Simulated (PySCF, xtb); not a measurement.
siletan-3-ol (C₃H₈OSi), SMILES OC1C[SiH2]C1.

GFN2-xTB in xtb 6.7.1 at its own geometry gives an orbital gap of 4.84 eV and a dipole moment of 1.69 D.

Geometry: TPSSh-D3(BJ)/def2-SVP. The values are those of a single conformer.

Problem. What does CAM-B3LYP/def2-TZVP (PySCF) give? (An estimate is asked for; the answer gives what the named calculation found.)

Solution. gap 10.28 eV (levels -8.96 and 1.31 eV), dipole 1.40 D.
